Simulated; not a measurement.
Species: Po+. Configuration: [Hg] 6p2.75 7p0.25 (fractional occupations, a model configuration).

Method: scalar-relativistic Kohn-Sham, Wu-Cohen GGA, spin-polarised, spherical densities, point nucleus; open shells are filled with parallel spins first (spin-orbit coupling, left out, can overturn this in heavy ions); computed with a radial shooting solver on a logarithmic mesh with Libxc functionals.

Energy parts (hartree):
| part | energy |
|---|---|
| total | -22190.9440 |
| kinetic | 25273.4723 |
| electron-nucleus | -55522.3622 |
| Hartree | 8459.1000 |
| exchange-correlation | -401.1541 |

Orbitals (lengths in bohr, moments of r in powers of bohr; <r^-3> diverges for s and p1/2):
orbital  occ.  eigenvalue (hartree)  <r^-3>
1s up       1             -3428.451       -
1s down     1             -3428.449       -
2s up       1             -619.0512       -
2s down     1             -619.0505       -
2p up       3             -527.9991   32590
2p down     3             -527.9979   32590
3s up       1             -150.5104       -
3s down     1             -150.5094       -
3p up       3             -124.5980    7631
3p down     3             -124.5968    7631
3d up       5             -99.00307   911.3
3d down     5             -99.00200   911.3
4s up       1             -35.27303       -
4s down     1             -35.27122       -
4p up       3             -26.78699    1903
4p down     3             -26.78506    1903
4d up       5             -17.22252   202.3
4d down     5             -17.22038   202.3
4f up       7              -6.72309   42.12
4f down     7              -6.72069   42.12
5s up       1              -6.67830       -
5s down     1              -6.67310       -
5p up       3              -4.26133   376.0
5p down     3              -4.25564   376.3
5d up       5              -1.58233   27.41
5d down     5              -1.56813   27.78
6s up       1              -0.98668       -
6s down     1              -0.92281       -
6p up    2.75              -0.54179   39.69
6p down     0              -0.46368   40.88
6d up       0              -0.16220   1.298
7s up       0              -0.21638       -
7p up    0.25              -0.13781   4.988

The highest occupied level is 7p up at -3.750 eV. The configuration is held as typed, so some empty levels lie below it. The density falls to 0.001 e/bohr^3 at r = 4.29 bohr. Summed over all electrons, <r^2> = 73.29 bohr^2, which gives a Langevin (diamagnetic) susceptibility term of -58 x 10^-6 cm^3/mol.

Timing: the run behind this took 0.36 s of wall time on one thread (processor not recorded).
